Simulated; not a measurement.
All-electron atom: Md19+ in [Hg] 5f2. Method: scalar-relativistic Kohn-Sham, PBE, spin-unpolarised, spherical densities, point nucleus; computed with a radial shooting solver on a logarithmic mesh with Libxc functionals.

Radial electron density D(r) = 4 pi r^2 rho(r):

r (bohr),D(r) (e/bohr)
0.0006575,22.92
0.0007532,26.99
0.000863,31.69
0.0009966,37.42
0.001142,43.61
0.001308,50.59
0.001511,58.89
0.001731,67.55
0.001983,76.97
0.00229,87.64
0.002624,98.19
0.003006,108.9
0.003472,120.0
0.003977,129.8
0.004557,138.3
0.005263,145.4
0.006029,149.7
0.006908,151.2
0.007978,149.8
0.00914,145.9
0.01047,140.4
0.01209,134.4
0.01385,130.7
0.01587,130.9
0.01833,137.1
0.021,149.2
0.02406,165.8
0.02779,184.7
0.03184,198.8
0.03648,204.7
0.04212,199.5
0.04826,186.0
0.05529,170.8
0.06386,162.4
0.07316,167.3
0.08382,182.3
0.0968,197.5
0.1109,198.0
0.1271,180.1
0.1467,150.6
0.1681,130.7
0.1926,129.7
0.2224,142.7
0.2548,149.6
0.292,137.0
0.3372,105.8
0.3863,75.67
0.4426,57.57
0.5111,51.43
0.5856,48.94
0.6709,42.66
0.7748,31.61
0.8877,20.59
1.017,11.78
1.175,5.612
1.346,2.334
1.542,0.7727
1.78,0.1739
2.04,0.02932
2.337,0.003240
2.699,0.0001854

D(r) has 4 maxima, at r = 0.00696, 0.0368, 0.104, 0.253 bohr, and minima at 0.0148, 0.0649, 0.181 bohr, inside which lie 1.81, 10.68, 30.10 electrons.

Timing: the run behind this needed 0.19 s of wall time on one thread (processor not recorded).
